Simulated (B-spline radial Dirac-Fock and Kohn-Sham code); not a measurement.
**Levels of muonic ²⁰⁷Fr**

Nucleus: ²⁰⁷Fr, Fermi distribution (skin thickness 2.3 fm), rms radius 5.572 fm (measured, Angeli and Marinova 2013).

These are calculated numbers from an atomic code on a B-spline grid; the model is the Dirac equation of a negative muon with reduced mass in the field of a spherical finite nucleus, with the Uehling potential to all orders; nuclear polarisation, deformation, hyperfine structure, self-energy, higher-order vacuum polarisation, relativistic recoil and electron screening are left out.

| level | binding (keV) | point nucleus, no QED (keV) | vacuum polarisation (keV) | ⟨r⟩ (fm) |
| --- | --- | --- | --- | --- |
| 1s1/2 | 11490 | 24010 | 72.241 | 8.0 |
| 2s1/2 | 3980 | 6184 | 21.591 | 23.3 |
| 2p1/2 | 5387 | 6184 | 36.532 | 14.6 |
| 2p3/2 | 5175 | 5462 | 33.688 | 15.3 |
| 3s1/2 | 1964 | 2664 | 8.529 | 47.5 |
| 3p1/2 | 2399 | 2664 | 12.297 | 36.2 |
| 3p3/2 | 2345 | 2449 | 11.710 | 37.0 |
| 3d3/2 | 2454 | 2449 | 12.368 | 29.3 |
| 3d5/2 | 2401 | 2392 | 11.527 | 30.3 |
| 4d3/2 | 1376 | 1374 | 5.381 | 59.2 |
| 4d5/2 | 1354 | 1350 | 5.067 | 60.4 |
| 4f5/2 | 1355 | 1350 | 4.475 | 51.5 |
| 4f7/2 | 1343 | 1339 | 4.333 | 52.2 |

Problem. By how much does the finite nuclear size lower the 1s binding energy?

Solution. By 12590 keV, 52.45 % of the point-nucleus value (point value plus vacuum polarisation less the binding energy). The 1s orbit has ⟨r⟩ = 8.0 fm.
